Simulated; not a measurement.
All-electron atom: U IV in [Rn] 5f3. All-electron calculation, scalar-relativistic Kohn-Sham, SCAN, spin-polarised, spherical densities, finite nucleus; open shells are filled with parallel spins first (spin-orbit coupling, left out, can overturn this in heavy ions); meta-GGA in the generalised Kohn-Sham scheme; Fermi nuclear charge, rms radius 5.8571 fm. Program: a radial shooting solver on a logarithmic mesh with Libxc functionals.

Unscreened Slater integrals over Kohn-Sham orbitals (hartree). They are taken over the spin-up orbitals.

\begin{tabular}{lr}
integral & value \\ \hline
F0(5f,5f) & 0.64949 \\
F2(5f,5f) & 0.32097 \\
F4(5f,5f) & 0.20794 \\
F6(5f,5f) & 0.15195 \\
F0(5f,6p) & 0.55333 \\
F2(5f,6p) & 0.25860 \\
G2(5f,6p) & 0.18724 \\
G4(5f,6p) & 0.13616 \\
F0(5f,6s) & 0.62530 \\
G3(5f,6s) & 0.21140 \\
F0(5f,5d) & 0.77630 \\
F2(5f,5d) & 0.35594 \\
F4(5f,5d) & 0.22530 \\
G1(5f,5d) & 0.41167 \\
G3(5f,5d) & 0.25315 \\
G5(5f,5d) & 0.18013 \\
F0(6p,6p) & 0.50495 \\
F2(6p,6p) & 0.27757 \\
F0(6p,6s) & 0.54874 \\
G1(6p,6s) & 0.34485 \\
F0(6p,5d) & 0.61426 \\
F2(6p,5d) & 0.20642 \\
G1(6p,5d) & 0.061817 \\
G3(6p,5d) & 0.058882 \\
F0(6s,6s) & 0.61299 \\
F0(6s,5d) & 0.72086 \\
G2(6s,5d) & 0.12600 \\
F0(5d,5d) & 1.0174 \\
F2(5d,5d) & 0.53959 \\
F4(5d,5d) & 0.36736 \\
\end{tabular}

Derived for the open shells (J is the average intra-shell exchange parameter used in DFT+U). 5f: F4/F2 = 0.648, F6/F2 = 0.473, J = (286 F2 + 195 F4 + 250 F6)/6435 = 0.02647 hartree.

Timing: the run behind this took 0.36 s of wall time on one thread (processor not recorded).
